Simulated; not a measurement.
C$_{2}$H$_{7}$InO (`OC[CH2][InH2]`). The species carries charge 0 and has multiplicity 1. In takes the def2 core potential.

```xyz
11

O     0.142   -1.044   -0.979
C     1.042   -0.506    0.038
C     0.429    0.723    0.666
In   -1.645    0.321    0.070
H     0.390   -0.686   -1.836
H     2.020   -0.344   -0.425
H     1.147   -1.312    0.766
H     0.793    1.650    0.219
H     0.597    0.765    1.742
H    -2.605   -0.778    0.994
H    -2.310    1.213   -1.257
```

Q: What are the harmonic wavenumbers in cm⁻¹ at PBE0-D4/def2-TZVP (finite differences of forces, unscaled)? (Estimate.)

A: the program gave: 94, 177, 234, 323, 390, 409, 526, 575, 614, 709, 875, 930, 1036, 1063, 1103, 1254, 1349, 1373, 1463, 1502, 1783, 1802, 3049, 3086, 3113, 3149, 3866.

Q: Is this a minimum?

A: Yes, all 27 modes are real.

Q: Give the ideal-gas thermochemistry at 298.15 K and 1 bar (rigid rotor, harmonic oscillator; point group C1, symmetry number 1).

A: Zero-point energy 214.4 kJ/mol; H(298) − E = 234.2 kJ/mol; entropy 338.5 J/(mol·K), of which translation 172.3, rotation 110.0, vibration 56.2; G(298) − E = 133.2 kJ/mol. Modes under 100 cm⁻¹ are hindered rotations or soft bends, so the harmonic entropy is rough.

Q: And at 400, 500, 600, 800 and 1000 K?

A: 
```tsv
T (K)	H − E (kJ/mol)	S (J/mol/K)	G − E (kJ/mol)
400	245.9	372.1	97.0
500	259.4	402.2	58.3
600	274.5	429.7	16.7
800	308.6	478.6	-74.3
1000	346.6	520.9	-174.4
```

Wall times of runs on this molecule (11 atoms): PBE0-D4/def2-TZVP relaxation, 39 s; PBE0-D4/def2-TZVP vibrational analysis, 2.3 min. They ran on 4 threads of Arm Neoverse V2. The hosts were shared, so the times are rough. The program was a development build.
